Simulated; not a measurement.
Program: an electronic-structure code.

Input:

```yaml
crystal:
  periodic: [false, false, false]
  atoms:
    - { symbol: B, position_ang: [0.086954, 0.340702, 0.276468] }
    - { symbol: C, position_ang: [-0.218048, 0.326006, 1.803978] }
    - { symbol: H, position_ang: [-1.244973, 0.665226, 1.993139] }
    - { symbol: H, position_ang: [-0.079382, -0.664996, 2.24522] }
    - { symbol: H, position_ang: [0.42983, 1.043655, 2.325223] }
    - { symbol: O, position_ang: [0.507208, -0.823093, -0.316043] }
    - { symbol: H, position_ang: [0.679175, -0.739453, -1.261772] }
    - { symbol: H, position_ang: [-0.020737, 1.31484, -0.423123] }
    - { symbol: F, position_ang: [0.597123, -2.816029, 1.437688] }
    - { symbol: H, position_ang: [0.61785, -2.216157, 0.70942] }
basis:
  gaussian: { orbitals: "6-31G*" }
hamiltonian:
  xc: pbe0
  dispersion: d4
neb:
  order_check: false
  images: 0
  f_tol: 0.05
  max_iterations: 8
  max_displacement: 0.5
  optimiser: fire
  final_atoms:
    - { symbol: B, position_ang: [0.37312674, -0.72664609, -1.20143875] }
    - { symbol: C, position_ang: [-0.21807781, -0.15575977, 2.59796784] }
    - { symbol: H, position_ang: [-0.77188791, -0.25571295, 3.5345469] }
    - { symbol: H, position_ang: [0.85313425, -0.20213463, 2.81846416] }
    - { symbol: H, position_ang: [-0.46668127, 0.80736769, 2.14237532] }
    - { symbol: O, position_ang: [1.03213181, 0.22969284, -0.52225555] }
    - { symbol: H, position_ang: [0.96653715, 0.11084327, 0.43675242] }
    - { symbol: H, position_ang: [0.35209684, -0.70428779, -2.39479546] }
    - { symbol: F, position_ang: [-0.26590554, -1.70225082, -0.54716029] }
    - { symbol: H, position_ang: [-0.49947426, -0.97041074, 1.92574141] }
  initial_path:
    images:
      - { positions_ang: [[0.086954, 0.340702, 0.276468], [-0.218048, 0.326006, 1.803978], [-1.244973, 0.665226, 1.993139], [-0.079382, -0.664996, 2.24522], [0.42983, 1.043655, 2.325223], [0.507208, -0.823093, -0.316043], [0.679175, -0.739453, -1.261772], [-0.020737, 1.31484, -0.423123], [0.597123, -2.816029, 1.437688], [0.61785, -2.216157, 0.70942]] }
      - { positions_ang: [[0.09271687, 0.28032883, 0.22246013], [-0.16592109, 0.26072728, 1.83411442], [-1.19875997, 0.51492669, 2.05132761], [0.06020789, -0.70640989, 2.26209253], [0.44014128, 1.02188715, 2.33233992], [0.67215223, -0.70233398, -0.38457949], [0.827012, -0.83371646, -1.17551375], [-0.18977066, 1.1079948, -0.46272212], [0.38890196, -2.53478047, 1.24365064], [0.42831949, -1.97792296, 0.8670281]] }
      - { positions_ang: [[0.09847975, 0.21995565, 0.16845225], [-0.11379418, 0.19544857, 1.86425085], [-1.15254693, 0.36462738, 2.10951622], [0.19979778, -0.74782378, 2.27896506], [0.45045255, 1.0001193, 2.33945684], [0.83709647, -0.58157496, -0.45311598], [0.974849, -0.92797991, -1.08925549], [-0.35880432, 0.9011496, -0.50232123], [0.18068091, -2.25353195, 1.04961328], [0.23878898, -1.73968891, 1.0246362]] }
      - { positions_ang: [[0.10424262, 0.15958248, 0.11444438], [-0.06166727, 0.13016985, 1.89438727], [-1.1063339, 0.21432807, 2.16770483], [0.33938766, -0.78923767, 2.29583759], [0.46076383, 0.97835145, 2.34657376], [1.0020407, -0.46081594, -0.52165246], [1.122686, -1.02224337, -1.00299724], [-0.52783798, 0.69430441, -0.54192035], [-0.02754013, -1.97228342, 0.85557592], [0.04925847, -1.50145487, 1.1822443]] }
      - { positions_ang: [[0.1100055, 0.09920931, 0.06043651], [-0.00954037, 0.06489114, 1.9245237], [-1.06012086, 0.06402876, 2.22589343], [0.47897755, -0.83065156, 2.31271013], [0.4710751, 0.9565836, 2.35369068], [1.16698494, -0.34005692, -0.59018895], [1.270523, -1.11650683, -0.91673898], [-0.69687164, 0.48745921, -0.58151947], [-0.23576118, -1.69103489, 0.66153855], [-0.14027204, -1.26322082, 1.3398524]] }
      - { positions_ang: [[0.11576837, 0.03883614, 0.00642863], [0.04258654, -0.00038758, 1.95466012], [-1.01390783, -0.08627055, 2.28408204], [0.61856744, -0.87206545, 2.32958266], [0.48138638, 0.93481575, 2.36080761], [1.33192917, -0.2192979, -0.65872544], [1.41836, -1.21077028, -0.83048073], [-0.8659053, 0.28061401, -0.62111858], [-0.44398222, -1.40978637, 0.46750119], [-0.32980255, -1.02498678, 1.4974605]] }
      - { positions_ang: [[0.16724004, -0.11426031, -0.23514484], [-0.00954633, -0.03146201, 2.08332166], [-0.96550385, -0.12015903, 2.53417501], [0.6654808, -0.73807929, 2.42735896], [0.29177285, 0.90932614, 2.31712115], [1.2719697, -0.12949975, -0.63143146], [1.32799543, -0.94644757, -0.5770341], [-0.62230487, 0.08363365, -0.97585396], [-0.40836689, -1.46827926, 0.2645689], [-0.36373689, -1.01407157, 1.58311668]] }
      - { positions_ang: [[0.21871172, -0.26735676, -0.47671832], [-0.0616792, -0.06253645, 2.21198321], [-0.91709986, -0.15404751, 2.78426799], [0.71239416, -0.60409312, 2.52513526], [0.10215932, 0.88383653, 2.27343469], [1.21201023, -0.0397016, -0.60413748], [1.23763086, -0.68212486, -0.32358747], [-0.37870445, -0.11334671, -1.33058933], [-0.37275155, -1.52677215, 0.0616366], [-0.39767123, -1.00315636, 1.66877286]] }
      - { positions_ang: [[0.27018339, -0.4204532, -0.7182918], [-0.11381207, -0.09361089, 2.34064475], [-0.86869588, -0.18793599, 3.03436096], [0.75930753, -0.47010696, 2.62291156], [-0.08745421, 0.85834691, 2.22974823], [1.15205075, 0.05009655, -0.57684351], [1.14726629, -0.41780215, -0.07014084], [-0.13510402, -0.31032707, -1.68532471], [-0.33713621, -1.58526504, -0.1412957], [-0.43160558, -0.99224115, 1.75442905]] }
      - { positions_ang: [[0.32165507, -0.57354965, -0.95986528], [-0.16594494, -0.12468533, 2.46930629], [-0.82029189, -0.22182447, 3.28445393], [0.80622089, -0.3361208, 2.72068786], [-0.27706774, 0.8328573, 2.18606177], [1.09209128, 0.1398947, -0.54954953], [1.05690172, -0.15347944, 0.18330579], [0.10849641, -0.50730743, -2.04006008], [-0.30152088, -1.64375793, -0.34422799], [-0.46553992, -0.98132595, 1.84008523]] }
      - { positions_ang: [[0.37312674, -0.72664609, -1.20143875], [-0.21807781, -0.15575977, 2.59796784], [-0.77188791, -0.25571295, 3.5345469], [0.85313425, -0.20213463, 2.81846416], [-0.46668127, 0.80736769, 2.14237532], [1.03213181, 0.22969284, -0.52225555], [0.96653715, 0.11084327, 0.43675242], [0.35209684, -0.70428779, -2.39479546], [-0.26590554, -1.70225082, -0.54716029], [-0.49947426, -0.97041074, 1.92574141]] }
```

Launched with:

```bash
$ dft run input.yaml --threads 1 --pin off --max-ram 2048MiB --backend cpu --events-out ev --progress --plain --runs-dir out
```

Task: What happens when this is run?

Result: The program refused the input.

```
Error: 2 input errors — fix all and re-run
  1. invalid value for `neb.images`: must be ≥ 1; got 0
  2. invalid value for `neb.initial_path`: its number of entries is 11 where neb.images is 0 — a listed band holds both endpoints and every movable image in path order, neb.images + 2 = 2 entries, and is never re-spaced: set neb.images to 9, or list 2 entries
```

Cost: the PBE0-D4/6-31G* path search behind this (10 atoms in its input) lasted 0.03 s of wall time on one thread of Arm Neoverse V1. The host was shared, and the program was a development build.
